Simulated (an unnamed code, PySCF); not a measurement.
Reaction 6 R1 → P1 + 9 P2, each structure at its B3LYP-D3(BJ)/def2-TZVP stationary point, reached from a drawn start (curvature not checked).
R1: CH4 (SMILES C), charge 0, multiplicity 1.
P1: C6H6 (SMILES c1ccccc1), charge 0, multiplicity 1.
P2, H2 (SMILES [H][H]) (charge 0, multiplicity 1, Z-matrix in Å and degrees):
```
H
H 1 0.7440
```

P less R. No zero-point or thermal terms.

Correlated levels freeze the cores.

The values were computed with the unnamed code (Gaussian orbitals); PySCF for the D3/D4 terms. All values are computed, each at the level named.

PBE/def2-TZVPP gives 707.6 kJ/mol for the reaction energy.

Task: How do the other levels lie against it? Give each less PBE: PBE-D3(BJ)/def2-TZVPP, r2SCAN/def2-TZVPP, B3LYP/def2-TZVPP, wB97M-V/def2-TZVPP, B2PLYP/def2-TZVPP, MP2/cc-pVQZ, CCSD(T)/cc-pVTZ.

Result: PBE-D3(BJ)/def2-TZVPP -12.3; r2SCAN/def2-TZVPP 5.7; B3LYP/def2-TZVPP 13.5; wB97M-V/def2-TZVPP 15.9; B2PLYP/def2-TZVPP 4.4; MP2/cc-pVQZ -35.6; CCSD(T)/cc-pVTZ 6.4 kJ/mol. 5 of 7 lie above PBE; the widest gap is to MP2/cc-pVQZ.

The unnamed code is an electronic-structure program.
